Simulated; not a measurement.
The numbers below are computed, except where a source is named.
The neptunium ion Np68+, 25 electrons, occupied as [Ar] 3d7. Code: a radial shooting solver on a logarithmic mesh with Libxc functionals. Model: scalar-relativistic Kohn-Sham, PBE, spin-unpolarised, spherical densities, point nucleus.

Radial electron density D(r) = 4 pi r^2 rho(r):

```
   r/bohr * D(r) (the largest magnitude, 174, reaches the edge; | marks zero)
 0.001759 |              *
 0.001952 |               *
 0.002183 |                  *
 0.002422 |                    *
 0.002709 |                      *
 0.003006 |                        *
 0.003362 |                           *
 0.003731 |                             *
  0.00414 |                                *
  0.00463 |                                  *
 0.005138 |                                    *
 0.005747 |                                      *
 0.006377 |                                        *
 0.007132 |                                         *
 0.007914 |                                         *
 0.008852 |                                         *
 0.009822 |                                         *
   0.0109 |                                        *
  0.01219 |                                       *
  0.01353 |                                     *
  0.01513 |                                    *
  0.01679 |                                    *
  0.01878 |                                    *
  0.02083 |                                     *
   0.0233 |                                       *
  0.02586 |                                          *
  0.02869 |                                              *
  0.03209 |                                                  *
  0.03561 |                                                     *
  0.03983 |                                                      *
   0.0442 |                                                     *
  0.04943 |                                                   *
  0.05485 |                                               *
  0.06135 |                                          *
  0.06808 |                                      *
  0.07554 |                                   *
  0.08449 |                                   *
  0.09375 |                                    *
   0.1049 |                                      *
   0.1164 |                                        *
   0.1301 |                                       *
   0.1444 |                                   *
   0.1615 |                             *
   0.1792 |                     *
   0.1989 |              *
   0.2224 |        *
   0.2468 |    *
   0.2761 | *
   0.3063 |*
   0.3426 *
   0.3802 *
   0.4252 *
   0.4718 *
```

D(r) has 3 maxima, at r = 0.00837, 0.0408, 0.119 bohr, and minima at 0.0173, 0.0818 bohr, inside which lie 1.86, 11.06 electrons.

The run behind this took 0.08 s on one thread (processor not recorded).
